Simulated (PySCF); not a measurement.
## Relativistic terms along the 10-electron series

Hartree-Fock calculated with PySCF 2.14 for the closed shells 1s1/2, 2s1/2, 2p1/2, 2p3/2, each ion in its own even-tempered s, p basis with a Gaussian nucleus. DC is four-component Dirac-Coulomb; Gaunt and Breit enter at first order (for levels, after relaxing the spinors in their mean field); X2C-1e keeps the bare 1/r₁₂; QED is absent.

```tsv
ion	E(DC) (hartree)	DC − non-relativistic (hartree)	X2C-1e − DC (hartree)	Gaunt (hartree)	Breit (hartree)
Ar(8+)	-507.798	-1.831	0.04912	0.1389	0.1286
Mn(15+)	-1053.868	-7.413	0.1408	0.4181	0.3841
Se(24+)	-2056.619	-27.19	0.3716	1.144	1.047
Tc(33+)	-3409.696	-73.26	0.7758	2.445	2.233
Xe(44+)	-5566.571	-192.7	1.589	5.097	4.651
Pm(51+)	-7247.466	-325.1	2.343	7.561	6.900
Yb(60+)	-9792.577	-591.3	3.667	11.84	10.82
Pa(81+)	-17708.940	-1931	9.154	28.54	26.15
Hs(98+)	-26837.887	-4444	18.48	52.77	48.63
```

Estimate the missing row, Hg(70+).

The calculation gives E(DC) (hartree) -13183.049; DC − non-relativistic (hartree) -1070; X2C-1e − DC (hartree) 5.758; Gaunt (hartree) 18.43; Breit (hartree) 16.85.

With what power of Z does each term grow between Z = 25 and Z = 108?

DC − non-relativistic: 4.37; X2C-1e − DC: 3.33; Gaunt: 3.31; Breit: 3.31. One-electron relativistic terms scale as Z⁴α² at low Z and faster as Zα grows; two-electron ones (picture change, Gaunt, Breit) as Z³α².

Cost: 10 timed runs behind this needed 92 s to 3.6 min of wall time each (median 2.3 min), on one thread of various AMD EPYC, Arm Neoverse and Intel Xeon processors. The hosts were shared with other jobs, which can slow a run.
